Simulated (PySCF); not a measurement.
C4H3O (SMILES [c]1ccco1), doublet, geometry from GFN2-xTB.

PySCF was given this input:
```python
from pyscf import gto, scf, dft

mol = gto.M(
    atom='''
O    -0.00407297    0.07202035    1.17779240
C     0.01523432    1.11149462    0.36439717
C    -0.01720427   -1.02440881    0.38574577
C     0.01590251    0.77672463   -0.94435828
C    -0.00581900   -0.65162965   -0.92354072
H    -0.03380726   -1.98146239    0.86699691
H     0.02937772    1.41963845   -1.79726451
H    -0.01166803   -1.28742368   -1.78553519
''',
    basis='3-21g',
    spin=1,
    verbose=4,
    symmetry=True,
)

mf = dft.UKS(mol)
mf.xc = 'm062x'
mf.kernel()
mf.analyze()
```

Task: What does this run give for the number of basis functions, dipole moment?

Result: 
The number of basis functions is 51 and the dipole moment is 1.45 D.

These values belong to the state on which the SCF converged, which isn't shown to be the lowest.
